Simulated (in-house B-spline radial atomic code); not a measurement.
Values are calculated unless marked as measured or tabulated.
# Extrapolating the RPA correlation energy in partial waves: Pa IX (Pa8+)

All-electron RPA on Hartree-Fock orbitals from a B-spline radial code for spherical atoms, scalar-relativistic (spin-free one-electron X2C), finite nucleus, configuration [Xe] 4f14 5d10 6s2 6p3, highest spin. Without the two-electron picture change, the correlation of inner shells comes somewhat too large for so heavy an element. Spin-orbit coupling, left out, splits p levels strongly here. With empty states up to angular momentum L the sums are:

```tsv
L	E_c(L) (hartree)
5	-6.207206
6	-6.628495
7	-6.859509
8	-6.992023
9	-7.070936
```

For large l each further wave adds A/(l + 1/2)⁴, because the basis must build the cusp where two electrons meet.

Problem. Estimate the limit from L = 8 and L = 9.

Solution. Wave 9 adds -0.078913, against a sum of (l + 1/2)⁻⁴ of 1.22774e-04, so A = -642.75. The sum over l > 9 is ζ(4, 10.5) = 3.3168e-04, close to 1/(3 × 10³) = 3.3333e-04. The tail is -0.213188 and the limit -7.28412 hartree.

Problem. How good is the estimate?

Solution. A run to L = 11 sums to -7.15165 and extrapolates to -7.25799 hartree, 10.83 millihartree from the run before, so it has not settled and is itself too deep. The estimate differs from that by -26.13 millihartree, while the bare sum at L = 9 misses 187.1 millihartree (2.6 %).

Cost: 7 timed runs behind this took 9.6 to 17 s of wall time each (median 14 s), on one thread (processor not recorded).
